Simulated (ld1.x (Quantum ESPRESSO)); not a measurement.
**Configuration tests for uranium (ultrasoft)**

- Element: U
- Generator: ld1.x (Quantum ESPRESSO) 7.5
- Type: ultrasoft
- Functional: LDA (PZ)
- Relativity: fully relativistic
- Frozen core: [Xe] 4f14 5d10
- Valence charge: 14
- Reference configuration: 5f3 6s2 6p6 6d1 7s1 7p0 (charge +1)
- Partial waves: 6s (bound): rcut 1.85, rcutus 2.30 bohr; 7s (bound): rcut 1.85, rcutus 2.30 bohr; 6p (bound): rcut 2.65, rcutus 3.25 bohr; 7p (bound, empty): rcut 2.65, rcutus 3.25 bohr; 6d (bound): rcut 3.50, rcutus 3.80 bohr; 6d channel at -0.3 Ry: rcut 3.50, rcutus 3.80 bohr; 5f (bound): rcut 1.45, rcutus 1.65 bohr; 5f channel at 2.55 Ry: rcut 1.45, rcutus 1.65 bohr
- Local potential: all-electron potential smoothed inside 3.45 bohr (lloc = -1)
- Core correction: none
- Augmentation charge: PSQ, inside the norm-conserving radii

Open shells are filled in proportion to 2j + 1 (rel_dist='average').

Energies are relative to the spin-unpolarised reference configuration 5f3 6s2 6p6 6d1 7s1 7p0; without spin polarisation the order of configurations can differ from experiment.

```csv
valence configuration,charge,ΔE all-electron (eV),error AE − PS (meV)
5f3 6s2 6p6 6d1 7s2 7p0,0,-6.935,-5.0
5f3 6s2 6p6 6d0 7s0 7p0,+3,30.682,-56
5f3 6s2 6p6 6d1 7s0 7p1,+1,4.020,+0.9
5f2 6s2 6p6 6d2 7s1 7p0,+1,2.407,-29
5f2 6s2 6p6 6d0 7s0 7p0,+4,63.322,-314
```

Problem. What are ΔE and the potential's error for 5f3 6s2 6p6 6d1 7s0 7p2?

Solution. ΔE = -0.293 eV all-electron; the error (AE − PS) is -2.4 meV.

Problem. What are ΔE and the potential's error for 5f3 6s2 6p6 6d1 7s0 7p0?

Solution. ΔE = 12.343 eV all-electron; the error (AE − PS) is -12 meV.

An occupied level of the Bessel-basis test differs from the generator's by 0.04 Ry, so cutoffs and ghosts were not judged.

The calculation behind this took 4.7 s (wall time) on one thread (processor not recorded).
